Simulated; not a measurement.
Input:

Input:
```yaml
crystal:
  periodic: [false, false, false]
  atoms:
    - {symbol: La, position_ang: [0.61852483, 0.42643474, 0.44592255]}
    - {symbol: Br, position_ang: [-0.67297608, 1.31558469, -1.71840510]}
    - {symbol: Br, position_ang: [-0.33433579, -2.01006412, 0.99218838]}
basis:
  gaussian:
    orbitals: def2-TZVP
hamiltonian:
  xc: {name: PBE0}
total_charge: 1
```

What final total energy does it print?

-5179.21532 Eh (PBE0/def2-TZVP). The basis has 136 functions.

The spin state was set by rule; other spins were not relaxed.
